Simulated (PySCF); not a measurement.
# Finite-field polarisability of Si²⁺ (silicon, charge +2)

[Ne] 3s2, closed-shell 1S. All numbers are calculated (PySCF 2.14, scalar relativity by spin-free X2C-1e, in dyall-acv3z (19s12p6d4f, 113 functions)). Frozen: [Ne]. Energy changes in a uniform field (μhartree):

```
axis  F (au)        HF       MP2      CCSD   CCSD(T)
   x   0.004   -99.870   -96.954   -95.728   -95.728
   x   0.008  -399.495  -387.832  -382.935  -382.935
```

Task: Derive α along x at CCSD(T) from the two fields.

Result: With ΔE = −αF²/2 − γF⁴/24, α = −(16 ΔE(F) − ΔE(2F))/(6F²) = 11.97 bohr³.

Task: And the mean polarisability at each level?

Result: HF 12.48, MP2 12.12, CCSD 11.97, CCSD(T) 11.97 bohr³.
